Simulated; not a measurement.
Two structures of CH₄FInS, closed shell, reached by relaxing down either side of one saddle point (PBE0-D4/def2-TZVP). Energies are electronic, without zero-point energy. Computed with an electronic-structure code (basis: def2-TZVPP and def2-QZVPP); correlated methods freeze the cores. Filled d shells of the heavier atoms are correlated. Core potentials replace the inner electrons of the atoms past krypton. The def2 sets are not built for correlating such inner shells, so the correlated values are less sure here. Extrapolation: Hartree–Fock as exp(−7.88 √X), correlation as X^−2.97. First:

```
atom    x (Å)    y (Å)    z (Å)
 In1   0.2087  -0.4784   0.1583
  F2   1.8706  -0.6381   1.1910
  S3  -0.6090  -2.6719  -0.1947
  H4   0.4295  -3.1953   0.4807
  C5  -0.4039   1.4916  -0.3505
  H6  -0.6790   2.0178   0.5637
  H7  -1.2527   1.4679  -1.0314
  H8   0.4356   2.0065  -0.8171
```

Second:

```xyz
8
angstrom
In -0.4934 -0.6295 -0.2616
F 1.6326 -1.3555 1.0957
S -0.6058 -2.8427 -0.1835
H 1.1247 -2.1355 0.8350
C -0.4269 1.4720 -0.3612
H -0.5744 1.8792 0.6388
H -1.2076 1.8380 -1.0269
H 0.5507 1.7741 -0.7362
```

Which bonds change from the first to the second?

CH₄FInS ([CH3][In]([F])[SH]) → CH₃InS ([CH3][In][S]) + HF; bonds formed: F2–H4; bonds broken: In1–F2, S3–H4.

Give the saddle point's structure and its height above each. (To be estimated.)

The calculation gives: 23.45 kcal/mol above the first and 4.72 kcal/mol above the second (CCSD(T) at an estimated basis limit (MP2 extrapolated from triple and quadruple zeta, plus CCSD(T) − MP2 in triple zeta)).
```csv
atom,x (Å),y (Å),z (Å)
In1,-0.3094,-0.6130,-0.1510
F2,1.4790,-1.2599,0.9949
S3,-0.4354,-2.8771,-0.0761
H4,0.8895,-2.2476,0.6989
C5,-0.4005,1.4819,-0.3465
H6,-0.5706,1.9168,0.6383
H7,-1.2068,1.7660,-1.0207
H8,0.5541,1.8330,-0.7378
```

No T1 diagnostic of these runs exceeds 0.016.

Labels in which every atom is bracketed show which atoms are joined, not bond orders.

For scale, one of the runs: CCSD(T)/def2-TZVPP, 210 basis functions, launched by `dft run in.yaml --threads 4 --pin off --events-out ev --progress --plain --max-ram 9574MiB`. Hardware: 4 CPU threads of an Arm Neoverse V2, shared host. Wall time 86 s; peak host memory 3.2 GiB.
